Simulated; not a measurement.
Basis sets compared for Ga(NCMe)H3 (C2H6GaN). Charge 0, multiplicity 1. Geometry r2SCAN-D4/def2-SVP. The program on 4 threads of AMD EPYC 7B13 on a shared host; times are rough, and most runs start from earlier orbitals.

```csv
atom,x (Å),y (Å),z (Å)
Ga1,1.6492,-0.2403,1.8352
N2,0.2330,-0.0380,0.2671
C3,-0.5348,0.0753,-0.5915
C4,-1.4948,0.2184,-1.6644
H5,-2.5173,0.1756,-1.2606
H6,-1.3637,-0.5933,-2.3955
H7,-1.3492,1.1842,-2.1709
H8,2.9515,-0.0908,0.9661
H9,1.2375,-1.6807,2.3141
H10,1.1888,0.9897,2.7003
```

Binding counts from free atoms (Ga doublet, N quartet, C triplet, H doublet) in the same basis, without a counterpoise term.

```csv
level,functions,energy (Eh),HOMO (eV),LUMO (eV),binding per atom (eV),wall time
PBE-D4/def2-SVP,104,-2058.5839,-6.02,-1.56,3.69,0.6 s
PBE0-D4/def2-SVP,104,-2058.6369,-7.23,-0.50,3.62,0.9 s
```

Question: Estimate the rows for PBE-D4/def2-TZVP, PBE0-D4/def2-TZVP.

Answer: 
| level | functions | energy (Eh) | HOMO (eV) | LUMO (eV) | binding per atom (eV) | wall time |
| --- | --- | --- | --- | --- | --- | --- |
| PBE-D4/def2-TZVP | 177 | -2058.9814 | -6.08 | -1.63 | 3.66 | 1.1 s |
| PBE0-D4/def2-TZVP | 177 | -2059.0311 | -7.28 | -0.57 | 3.59 | 1.4 s |
